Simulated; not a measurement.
Species: neutral copernicium. Configuration: [Rn] 5f14 6d10 7s2 (a chosen configuration; the ground configuration is not known).

Calculated with a radial shooting solver on a logarithmic mesh with Libxc functionals: non-relativistic Kohn-Sham, LDA (Slater exchange, Perdew-Wang correlation), spin-polarised, spherical densities, point nucleus; relativity is left out, which matters for an element this heavy.

Energy parts (hartree):
part                       energy
total                 -40930.3983
kinetic                40921.2945
electron-nucleus      -97033.6179
Hartree                15769.7755
exchange-correlation    -587.8503

Orbitals (lengths in bohr, moments of r in powers of bohr; r(90%) holds 90 % of the orbital's charge):
[
 {"orbital": "1s", "occ.": "2", "eigenvalue (hartree)": "-5551.492", "<r^2>": "0.0002429", "<1/r>": "111.4", "r(90%)": "0.0240", "<r^4>": "1.484e-07"},
 {"orbital": "2s", "occ.": "2", "eigenvalue (hartree)": "-1002.365", "<r^2>": "0.003676", "<1/r>": "26.63", "r(90%)": "0.0857", "<r^4>": "0.00002250"},
 {"orbital": "2p", "occ.": "6", "eigenvalue (hartree)": "-976.2309", "<r^2>": "0.002685", "<1/r>": "26.70", "r(90%)": "0.0759", "<r^4>": "0.00001378"},
 {"orbital": "3s", "occ.": "2", "eigenvalue (hartree)": "-269.9833", "<r^2>": "0.02151", "<1/r>": "10.67", "r(90%)": "0.200", "<r^4>": "0.0006810"},
 {"orbital": "3p", "occ.": "6", "eigenvalue (hartree)": "-256.5867", "<r^2>": "0.01943", "<1/r>": "10.65", "r(90%)": "0.192", "<r^4>": "0.0005790"},
 {"orbital": "3d", "occ.": "10", "eigenvalue (hartree)": "-231.4561", "<r^2>": "0.01444", "<1/r>": "10.63", "r(90%)": "0.171", "<r^4>": "0.0003548"},
 {"orbital": "4s", "occ.": "2", "eigenvalue (hartree)": "-76.03297", "<r^2>": "0.09047", "<1/r>": "5.021", "r(90%)": "0.402", "<r^4>": "0.01146"},
 {"orbital": "4p", "occ.": "6", "eigenvalue (hartree)": "-69.41911", "<r^2>": "0.08905", "<1/r>": "4.958", "r(90%)": "0.402", "<r^4>": "0.01132"},
 {"orbital": "4d", "occ.": "10", "eigenvalue (hartree)": "-56.95422", "<r^2>": "0.08443", "<1/r>": "4.837", "r(90%)": "0.398", "<r^4>": "0.01067"},
 {"orbital": "4f", "occ.": "14", "eigenvalue (hartree)": "-39.36836", "<r^2>": "0.07172", "<1/r>": "4.662", "r(90%)": "0.378", "<r^4>": "0.008540"},
 {"orbital": "5s", "occ.": "2", "eigenvalue (hartree)": "-18.46796", "<r^2>": "0.3427", "<1/r>": "2.484", "r(90%)": "0.777", "<r^4>": "0.1621"},
 {"orbital": "5p", "occ.": "6", "eigenvalue (hartree)": "-15.57015", "<r^2>": "0.3601", "<1/r>": "2.403", "r(90%)": "0.800", "<r^4>": "0.1816"},
 {"orbital": "5d", "occ.": "10", "eigenvalue (hartree)": "-10.29243", "<r^2>": "0.4038", "<1/r>": "2.230", "r(90%)": "0.858", "<r^4>": "0.2372"},
 {"orbital": "5f", "occ.": "14", "eigenvalue (hartree)": "-3.53029", "<r^2>": "0.5351", "<1/r>": "1.897", "r(90%)": "1.02", "<r^4>": "0.4675"},
 {"orbital": "6s", "occ.": "2", "eigenvalue (hartree)": "-2.89910", "<r^2>": "1.505", "<1/r>": "1.125", "r(90%)": "1.64", "<r^4>": "3.205"},
 {"orbital": "6p", "occ.": "6", "eigenvalue (hartree)": "-1.93983", "<r^2>": "1.786", "<1/r>": "1.029", "r(90%)": "1.80", "<r^4>": "4.662"},
 {"orbital": "6d", "occ.": "10", "eigenvalue (hartree)": "-0.45904", "<r^2>": "3.222", "<1/r>": "0.7772", "r(90%)": "2.51", "<r^4>": "18.12"},
 {"orbital": "7s", "occ.": "2", "eigenvalue (hartree)": "-0.18869", "<r^2>": "12.86", "<1/r>": "0.3701", "r(90%)": "4.99", "<r^4>": "267.7"},
 {"orbital": "7p", "occ.": "0", "eigenvalue (hartree)": "-0.05728", "<r^2>": "25.16", "<1/r>": "0.2686", "r(90%)": "7.14", "<r^4>": "1145"}
]

The highest occupied level is 7s at -5.134 eV. Summed over all electrons, <r^2> = 88.94 bohr^2, which gives a Langevin (diamagnetic) susceptibility term of -70.4 x 10^-6 cm^3/mol. Virial ratio -V/T = 2.00022. The electron density at the nucleus is 1.02e+06 e/bohr^3. The density falls to 0.001 e/bohr^3 at r = 4.74 bohr.

Time and hardware: the run behind this took 0.38 s of wall time on one thread (processor not recorded).
